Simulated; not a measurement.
A nudged elastic band was laid between two geometries of AlFH$_{4}$SSi (8 atoms, charge 0, multiplicity 1).

All numbers below come from an electronic-structure code, RKS PBE-D4/def2-SVP.

- movable images: 7
- climbing image: yes
- spring: 5.0 eV/Å²
- optimiser: quadratic models (default)
- start path: through a guess of the saddle point
- force threshold: 0.05 eV/Å
- iteration limit: 41
- end points: relaxed

First end point:

```xyz
8
Properties=species:S:1:pos:R:3
F -1.544 1.368 0.457
Si 0.091 1.390 0.327
S 0.914 -0.429 1.118
Al 0.044 -1.839 -0.347
H 0.414 1.572 -1.125
H 0.620 2.510 1.170
H -0.710 -1.242 -1.618
H 0.263 -3.385 -0.038
```

Last end point:

```xyz
8
Properties=species:S:1:pos:R:3
F -0.917 1.529 -1.162
Si 0.205 1.419 0.030
S 1.455 -0.296 -0.298
Al -0.076 -1.870 -0.036
H 1.092 2.624 -0.039
H -0.539 1.336 1.329
H -1.521 -1.443 0.486
H 0.392 -3.355 -0.365
```

What changes between the two ends?

No bond is made or broken. The dihedral F1–Si2–S3–Al4 goes from 65 to -65°. The two ends are copies of one structure, up to a mirror image or an exchange of like atoms.

What energy profile does the band end with?

It converged. The highest image is number 4 of 0 to 8, 0.054 eV above the ends, which have the same energy within 2 meV. A vibrational analysis at the climbing image gives one clearly imaginary mode, 62i cm⁻¹: a first-order saddle point.

```
image  path coordinate (Å)  energy (eV)  dihedral F1–Si2–S3–Al4 (°)
    0                 0.00        0.000                          65
    1                 0.56        0.008                          48
    2                 1.13        0.027                          33
    3                 1.69        0.045                          16
    4                 2.25        0.054                          -1
    5                 2.82        0.045                         -17
    6                 3.40        0.027                         -33
    7                 3.97        0.008                         -47
    8                 4.54        0.000                         -65
```

What is the geometry of the highest image?


```xyz
8
Properties=species:S:1:pos:R:3:forces:R:3
F -1.178 1.254 -0.596 -0.03 0.01 -0.02
Si 0.257 1.493 0.161 0.04 -0.04 0.03
S 1.214 -0.383 0.595 -0.01 0.01 0.00
Al -0.171 -1.936 -0.153 0.02 0.01 -0.01
H 1.134 2.300 -0.746 0.00 0.00 -0.01
H -0.014 2.218 1.444 -0.01 0.01 0.01
H -1.539 -1.603 -0.887 -0.01 0.00 0.00
H 0.390 -3.399 0.126 0.00 -0.01 0.00
```

What are the harmonic wavenumbers there?

62i, 114, 145, 242, 441, 485, 521, 554, 592, 687, 737, 834, 889, 937, 1905, 1931, 2181, 2195 cm⁻¹.

The run took 13 min on 1 thread of Intel(R) Xeon(R) Processor @ 2.50GHz (Skylake/Cascade Lake), with other jobs on the host, peak memory 0.14 GiB.
